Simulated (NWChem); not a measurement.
|  | SMILES | formula | geometry optimised at |
|---|---|---|---|
| A | [NH3]->[AuH] | AuNH4 | PBE0/def2-SVP |
| B | [OH][In]([NH2])[NH2] | InN2H5O | PBE0/def2-SVP |
| C | [O+]#[C-]->[CuH] | CHCuO | PBE0/def2-SVP |
| D | C(=NBF)=O | CHBFNO | PBE-D3(BJ)/def2-SVP |

Rank by dipole moment, lowest first, as NWChem gives it at B3PW91/def2-SVP; def2 core potentials past Kr. Flexible species stand in one conformer each, which need not be the lowest.

D (0.85 D), B (2.79 D), C (3.37 D), A (6.17 D)
